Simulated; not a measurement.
Exchange energies: the exact (Fock) value of the Kohn-Sham orbitals and density-functional approximations, in hartree. Species: Fm54+ [Kr] 4d10; Li [He] 2s1; He [He]; Og [Rn] 5f14 6d10 7s2 7p6; Cd+ [Kr] 4d10 5s1. Calculated with a radial shooting solver on a logarithmic mesh with Libxc functionals: non-relativistic Kohn-Sham, exchange-only PBE, spin-polarised, spherical densities, point nucleus. Every spin shell is full or empty, so the densities are truly spherical. Functionals are evaluated on that one density, not self-consistently.

functional     Fm54+        Li        He        Og       Cd+
exact       -382.053  -1.76643  -1.00853  -645.688  -148.597
LDA          -365.70   -1.5281  -0.87171   -624.89   -141.29
B88          -382.30   -1.7651   -1.0129   -645.76   -148.66
PBE          -380.57   -1.7478   -1.0016   -643.38   -147.99
RPBE         -381.29   -1.7780   -1.0194   -643.92   -148.29
PW91         -382.07   -1.7536   -1.0048   -645.67   -148.61
PW86         -380.69   -1.7797   -1.0213   -642.20   -148.37
AM05         -366.97   -1.5820  -0.90466   -625.75   -141.81
B86b         -382.01   -1.7641   -1.0115   -645.26   -148.62
APBE         -383.01   -1.7762   -1.0183   -646.56   -149.10
TPSS         -380.55   -1.7751   -1.0160   -642.21   -148.23
SCAN         -382.07   -1.7696   -1.0161   -645.13   -148.88
MS2          -379.52   -1.7779   -1.0186   -641.07   -147.77
TASK         -374.98   -1.7540   -1.0161   -635.32   -145.26
MVS          -382.08   -1.7689   -1.0168   -645.54   -148.72

Timing: 5 timed runs behind this needed 0.06 to 0.34 s of wall time each (median 0.16 s), on one thread (processor not recorded).
